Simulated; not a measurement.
Sr I, 38 electrons, occupied as [Ar] 3d10 4s2 4p4 5s2 6s2 (not the ground configuration).

All-electron calculation, scalar-relativistic Kohn-Sham, r2SCAN, spin-unpolarised, spherical densities, finite nucleus; meta-GGA in the generalised Kohn-Sham scheme; Fermi nuclear charge, rms radius 4.224 fm. Program: a radial shooting solver on a logarithmic mesh with Libxc functionals.

Energy parts (hartree):
part                       energy
total                 -3177.73899
kinetic                3258.87961
electron-nucleus      -7627.24958
Hartree                1295.12360
exchange-correlation   -104.49262

Orbitals (lengths in bohr, moments of r in powers of bohr; <r^-3> diverges for s and p1/2; r(max) is where P^2 peaks; r(90%) holds 90 % of the orbital's charge):
| orbital | occ. | eigenvalue (hartree) | <r^4> | <r^-3> | r(max) | r(90%) |
|---|---|---|---|---|---|---|
| 1s | 2 | -587.9157 | 0.00001105 | - | 0.02554 | 0.0701 |
| 2s | 2 | -80.68696 | 0.002120 | - | 0.1450 | 0.266 |
| 2p | 6 | -71.70040 | 0.001531 | 1804 | 0.1161 | 0.245 |
| 3s | 2 | -13.31171 | 0.1196 | - | 0.4350 | 0.727 |
| 3p | 6 | -10.37754 | 0.1382 | 279.8 | 0.4303 | 0.754 |
| 3d | 10 | -5.55117 | 0.1835 | 35.28 | 0.3776 | 0.804 |
| 4s | 2 | -2.18719 | 5.701 | - | 1.171 | 1.91 |
| 4p | 4 | -1.45625 | 9.569 | 35.71 | 1.283 | 2.17 |
| 5s | 2 | -0.38187 | 217.3 | - | 2.984 | 4.71 |
| 5p | 0 | -0.21973 | 511.8 | 5.261 | 3.445 | 5.87 |
| 6s | 2 | -0.07643 | 6641 | - | 7.385 | 11.1 |

The highest occupied level is 6s at -2.080 eV. The configuration is held as typed, so some empty levels lie below it. The density falls to 0.001 e/bohr^3 at r = 4.82 bohr. Summed over all electrons, <r^2> = 182.7 bohr^2, which gives a Langevin (diamagnetic) susceptibility term of -145 x 10^-6 cm^3/mol. The electron density at the nucleus is 6.197e+04 e/bohr^3 (large components only).

Run on one thread of a shared host, so times are rough (Arm Neoverse V2): 0.12 s of CPU time, 0.12 s wall, 16 iterations on 2440 mesh points.
